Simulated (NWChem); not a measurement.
# C$_{3}$H$_{11}$AlO; SMILES of its parts O.[CH3][Al]([CH3])[CH3]

```xyz
16

Al    -0.0004     0.1364     0.2118
C      1.6971    -0.6821     0.8380
H      1.9238    -0.3431     1.8648
H      2.5757    -0.3951     0.2321
H      1.6723    -1.7857     0.8854
C     -0.0049     2.0694    -0.1812
H      0.8819     2.3899    -0.7545
H     -0.0032     2.6598     0.7524
H     -0.8961     2.3869    -0.7494
C     -1.6938    -0.6904     0.8380
H     -1.6635    -1.7939     0.8857
H     -2.5737    -0.4079     0.2319
H     -1.9224    -0.3522     1.8647
O      0.0017    -0.7185    -1.6682
H     -0.7720    -1.2840    -1.7947
H      0.7781    -1.2804    -1.7946
```
Atoms are numbered in this order, from 1.

Results from NWChem. Structure relaxed at the PBE0/def2-SVP level.

For level LC-wPBE (HJS exchange hole, range parameter 0.4 per bohr)/def2-SVP:

```
Item                         Result
---------------------------  ------
highest occupied level (eV)   -9.61
orbital gap (eV)              12.09
dipole (D)                     4.25
```

Question: Estimate the same quantities for level BLYP/def2-SVP.

Answer: 
| Quantity | Value |
|---|---|
| highest occupied level (eV) | -5.34 |
| orbital gap (eV) | 4.49 |
| dipole (D) | 4.15 |
